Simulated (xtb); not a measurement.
Here is a job for xtb on GeF2 in its triplet state, an excited state (the ground state is a singlet). It asks for chloroform as implicit solvent, but the run reports a solvation free energy of zero, so its total energy shouldn't be read as that of a solvated molecule.
```
$ xtb mol.xyz --gfn 0 --uhf 2 --gbsa chcl3 --json

# file mol.xyz
3

Ge     0.01078596    -0.00766682     0.33769324
F      0.83389596     1.52835128    -0.59320123
F     -0.87224604    -1.50109147    -0.60748585
```

**Question.** What does this run give for the partial charges in atom order, total energy?

**Answer.** 
```
Item                                                 Result
-----------------------------  ----------------------------
partial charges in atom order  Ge1 0.58, F2 -0.29, F3 -0.29
total energy                                   -9.644205 Ha
```
